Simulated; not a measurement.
Results of a calculation; reference values are marked as such.
Neutral roentgenium, configuration [Rn] 5f14 6d10 7s1 (a chosen configuration; the ground configuration is not known). Code: a radial shooting solver on a logarithmic mesh with Libxc functionals. Model: scalar-relativistic Kohn-Sham, PBE, spin-polarised, spherical densities, finite nucleus; open shells are filled with parallel spins first (spin-orbit coupling, left out, can overturn this in heavy ions); Fermi nuclear charge, rms radius 6.05 fm (estimated from 0.836 A^(1/3) + 0.57 fm).

Local quantities along the radius. ELF = 1/(1 + alpha^2) is the electron localisation function; alpha = (tau - tau_W)/tau_unif compares the Pauli kinetic energy density with that of the uniform gas (summed over spins); -r V(r) is the screened charge that the Kohn-Sham potential of spin up presents (atomic units). tau is taken from the large components.

r (bohr)     ELF    alpha  -r V(r)
0.0007229  1.000  0.01399    110.4
0.0009876  1.000  0.01783    110.2
0.001349   0.999  0.02372    109.8
0.001843   0.999  0.03337    109.4
0.002518   0.997  0.05043    108.8
0.00344    0.993  0.08352    108.0
0.0047     0.977   0.1547    106.9
0.006421   0.906   0.3227    105.5
0.008772   0.663   0.7130    103.7
0.01198    0.373    1.296    101.4
0.01637    0.378    1.282    98.55
0.02237    0.631   0.7652    94.97
0.03056    0.755   0.5697    90.51
0.04174    0.581   0.8485    85.08
0.05703    0.348    1.370    78.62
0.07791    0.588   0.8371    71.22
0.1064     0.663   0.7126    62.87
0.1454     0.345    1.378    53.77
0.1986     0.595   0.8243    44.47
0.2714     0.650   0.7338    35.36
0.3737     0.290    1.565    26.70
0.5106     0.630   0.7666    19.23
0.6975     0.539   0.9240    12.79
0.9529     0.447    1.112    7.997
1.302      0.554   0.8970    4.708
1.779      0.493    1.014    2.630
2.43       0.380    1.276    1.492
3.319      0.211    1.935   0.8650
4.535      0.049    4.416   0.5434
6.195      0.003    17.29   0.3580
8.464      0.000    138.6   0.1406

On this mesh the ELF has minima near r = 0.014, 0.057, 0.15, 0.37, 0.95 bohr, which separate the shells, and maxima near 0.031 (0.75), 0.091 (0.69), 0.23 (0.70), 0.59 (0.64), 1.3 (0.55).

The calculation behind this needed 0.37 s (wall time) on one thread of Arm Neoverse V2. The host was shared, so the time is rough.
